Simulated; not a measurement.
Reactions of CH7BrSi2, SMILES `C[SiH2][SiH2]Br`.

Isolated molecules relaxed with PBE0-D4/def2-TZVP; ΔE leaves out vibrations. CCSD(T)/CBS is the MP2 limit (def2-TZVPP, def2-QZVPP) plus CCSD(T) − MP2 in def2-TZVPP, frozen cores. This one scheme is used for every species. DFT in def2-TZVPP. For As, Br, Ge outer-core shells are correlated without core-valence functions, which leaves a few kJ/mol of doubt a bond. Scalar relativity is left out up to krypton. Each species was taken in one conformer, which may not be the lowest.

```csv
reaction,CCSD(T)/CBS(def2) (kJ/mol)
`C[SiH2][SiH2]Br` + `B[SiH](C)Cl` → `C[SiH2][SiH](C)Cl` + `B[SiH2]Br`,0
`C[SiH2][SiH2]Br` + `C#[C][GeH2][F]` → `C#C[SiH2][SiH2]C` + `[F][GeH2][Br]`,-5
`C[SiH2][SiH2]Br` + `C=NCF` → `FC[SiH2]Br` + `C=N[SiH2]C`,-42
`C[SiH2][SiH2]Br` + `[OH][GeH]([OH])[F]` → `O[SiH2][SiH2]Br` + `[CH3][GeH]([OH])[F]`,?
`C[SiH2][SiH2]Br` + HCl → `Cl[SiH2]Br` + `C[SiH3]`,-92
`C[SiH2][SiH2]Br` + `[SiH3]OP` → `C[SiH2]OP` + `[SiH3][SiH2]Br`,-8
`C[SiH2][SiH2]Br` + `O[SiH2]C[AsH2]` → `C[SiH2][SiH2][AsH2]` + `O[SiH2]CBr`,?
`C[SiH2][SiH2]Br` + `S=C[SiH2]S` → `S=C[SiH2]Br` + `C[SiH2][SiH2]S`,3
`C[SiH2][SiH2]Br` + `C#N` → `C[SiH2]C#N` + `[SiH3]Br`,?
`C[SiH2][SiH2]Br` + `N[SiH3]` → `[SiH3]N[SiH2]Br` + `C[SiH3]`,-70
```

(1) Fill in the missing values. (An estimate is asked.)

Largest T1 diagnostic: 0.014, for `S=C[SiH2]S`.

Results:

(1) Computed: `C[SiH2][SiH2]Br` + `[OH][GeH]([OH])[F]` → `O[SiH2][SiH2]Br` + `[CH3][GeH]([OH])[F]`: -37.1 kJ/mol; `C[SiH2][SiH2]Br` + `O[SiH2]C[AsH2]` → `C[SiH2][SiH2][AsH2]` + `O[SiH2]CBr`: +94.8 kJ/mol; `C[SiH2][SiH2]Br` + `C#N` → `C[SiH2]C#N` + `[SiH3]Br`: -42.5 kJ/mol.

Wall times of runs on species here (2 to 14 atoms): PBE0-D4/def2-TZVPP single point (30 runs), 0.2 to 5.5 s each on 2 to 4 threads, plus one NVIDIA H100 GPU for one of the runs; PBE0-D4/def2-TZVP vibrational analysis (24 runs), 1.5 s to 3 min each on 2 to 4 threads. They ran on various AMD EPYC, Arm Neoverse and Intel Xeon processors (where recorded). Some hosts and some GPUs were shared, so the times are rough. The program was a development build.
